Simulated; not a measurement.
`C=[CH][SnH2][CH]=C` + `C[SiH](C)O[SiH3]` → `C=[CH][SnH2][CH3]` + `C=C[SiH](C)O[SiH3]`  (redistribution)

Isolated molecules relaxed with PBE0-D4/def2-TZVP; ΔE leaves out vibrations. CCSD(T)/CBS is the MP2 limit (def2-TZVPP, def2-QZVPP) plus CCSD(T) − MP2 in def2-TZVPP, frozen cores. Functionals use def2-TZVPP. Elements past krypton have def2 core potentials. For Sn outer-core shells are correlated without core-valence functions, which leaves a few kJ/mol of doubt a bond. One conformer a species, not always the lowest.

Question: Is it downhill or uphill in electronic energy at CCSD(T)/CBS, and by how much? (Best estimate.)

Answer: the program gave: Downhill: ΔE = -0.8 kcal/mol.

Question: What do these levels give: r2SCAN-D4, ωB97M-V, B2PLYP, PBE, PBE0, HF/def2-TZVPP, MP2/def2-TZVPP, SCS-MP2/def2-TZVPP, CCSD/def2-TZVPP, SCS-MP2/def2-QZVPP, MP2/CBS(def2), CCSD/CBS(def2)? (An estimate is asked.)

Answer: Computed: r2SCAN-D4 -0.8, ωB97M-V -0.6, B2PLYP -0.6, PBE -0.5, PBE0 -0.5, HF/def2-TZVPP -0.6, MP2/def2-TZVPP -0.5, SCS-MP2/def2-TZVPP -0.4, CCSD/def2-TZVPP -0.6, SCS-MP2/def2-QZVPP -0.6, MP2/CBS(def2) -0.7, CCSD/CBS(def2) -0.8 kcal/mol.

Largest T1 diagnostic among the species: 0.013.

Wall times of runs on species here: PBE0-D4/def2-TZVP vibrational analysis (2 runs), 1.9 to 7.6 min each. They ran on 3 to 4 threads of Intel Xeon Platinum 8581C (where recorded), plus one NVIDIA H100 GPU for one of the runs. Some shared hosts and GPUs; development build.
